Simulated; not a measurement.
Reactions of C4H9Al, SMILES `[CH3][AlH][CH]1CC1`.

Isolated molecules relaxed with PBE0-D4/def2-TZVP; ΔE leaves out vibrations. CBS: MP2 limit from def2 TZ/QZ plus the TZ coupled-cluster correction, frozen cores. This one scheme is used for every species, atoms too. No spin–orbit coupling; open shells (•) take unrestricted orbitals. Spin–orbit coupling would lower the free atoms: a little for Al, C. For Br outer-core shells are correlated without core-valence functions, so the limit isn't a true one: a few kJ/mol of doubt a bond, and 10 to 20 or more in all where bonds break to atoms. Scalar relativity is left out up to krypton. Each species was taken in one conformer, which may not be the lowest.

(1) Order these by ΔE at CCSD(T)/CBS, lowest first. (Estimate.)
A. `[CH3][AlH][CH]1CC1` → `C=[C](C)[AlH][CH3]`
B. `[CH3][AlH][CH]1CC1` + NH₃ → `[NH2][AlH][CH]1CC1` + CH₄
C. `[CH3][AlH][CH]1CC1` → `C[CH]1[CH2][Al]1[CH3]`
D. `[CH3][AlH][CH]1CC1` + acetylene → `C#CC1CC1` + `[CH3][AlH2]`
E. `[CH3][AlH][CH]1CC1` + NH₃ → `NC1CC1` + `[CH3][AlH2]`
F. `[CH3][AlH][CH]1CC1` + HBr → `[CH3][AlH][Br]` + `C1CC1`
G. `[CH3][AlH][CH]1CC1` + `CBN` → `CB[NH][AlH][CH3]` + `C1CC1`
H. `[CH3][AlH][CH]1CC1` → Al• + 4 C• + 9 H•

Largest T1 diagnostic: 0.018, for Al•.

Results:

(1) F (-1.76 eV), B (-1.05 eV), G (-0.80 eV), A (-0.31 eV), D (+0.20 eV), C (+0.58 eV), E (+0.76 eV), H (+54.59 eV).

Wall times of runs on species here (2 to 14 atoms): PBE0-D4/def2-TZVP relaxation (15 runs), 0.85 to 80 s each; PBE0-D4/def2-TZVP vibrational analysis (11 runs), 1.7 s to 1.9 min each. They ran on 2 to 4 threads of various AMD EPYC and Arm Neoverse processors (where recorded). Some hosts were shared, so the times are rough. The program was a development build.
